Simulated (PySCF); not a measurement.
An unknown is described by computed data only.

Formula: C2H10Si4.

- Rotational structure: rotational constants A, B, C: 1.566, 0.963, 0.783 GHz [PBE0-D3(BJ)/def2-SVP]
- 13C NMR: chemical shifts (computed TMS as zero) by class: 113.3 (1 C), 81.8 (1 C) ppm [GIAO HF/pcSseg-1]
- NMR, other nuclei: isotropic shieldings of nuclei other than C and H, by class: 477 (1 Si), 486 (1 Si), 494 (1 Si), 496 (1 Si) ppm [GIAO HF/pcSseg-1]
- Valence photoelectron: vertical ionisation energy: 9.33 eV [ΔSCF PBE0/def2-SVPD]
- Polarisability: 142.0 au [PBE0/def2-SVPD]
- Dipole: 0.47 D [PBE0/def2-SVPD]
- Triplet: lowest triplet excitation (Tamm–Dancoff): 4.73 eV [TDA PBE0/def2-SVPD]
- UV, strongest line: among the 10 lowest singlet transitions: S10 at 6.85 eV (181 nm, f = 0.136) [TDDFT PBE0/def2-SVPD]

The electronic properties come from PySCF, for the isolated species, density fitting. Levels stand in brackets. One conformer (not necessarily the lowest) at the PBE0-D3(BJ)/def2-SVP geometry, without solvent, vibrations or thermal averaging. NMR values are class means; diastereotopic atoms form classes of their own.

Problem. Give a SMILES that accounts for the data.

Solution. Numbering: `[CH:1]#[C:2][SiH2:3][SiH2:4][SiH2:5][SiH3:6]`. Its formula, C2H10Si4, gives 2 degrees of unsaturation: 0 rings and 2 π bonds in the structure found. 2 carbons fall into 2 classes; from least to most shielded: terminal alkyne carbon [C1] (113.3 ppm), alkyne carbon [C2] (81.8 ppm). The other shieldings belong to: 477 ppm, SiH2 silicon [Si3]; 486 ppm, SiH3 silicon [Si6]; 494 ppm, SiH2 silicon [Si4]; 496 ppm, SiH2 silicon [Si5]. The first electron is taken from the HOMO, whose largest Löwdin shares are 0.24 on an SiH2 silicon, 0.18 on an SiH2 silicon, 0.14 on the terminal alkyne carbon and 0.14 on the alkyne carbon. The optimised geometry has point group C1 and is an asymmetric top. Structure: `C#C[SiH2][SiH2][SiH2][SiH3]`. The assignments are read from this structure; whether some other isomer fits the data as well wasn't checked.

The values belong to the conformer `[CH:1]#[C:2][SiH2:3][SiH2:4][SiH2:5][SiH3:6]`: C2–Si3–Si4–Si5 -44°, Si3–Si4–Si5–Si6 -49°.

Wall-clock times with 16 atoms in the input: HF/pcSseg-1 NMR shielding, 13 s; PBE0-D3(BJ)/def2-SVP geometry optimisation, 1.7 min; TDDFT PBE0/def2-SVPD, 4.4 min. They ran on one thread (processor not recorded). This isn't a like-for-like benchmark.
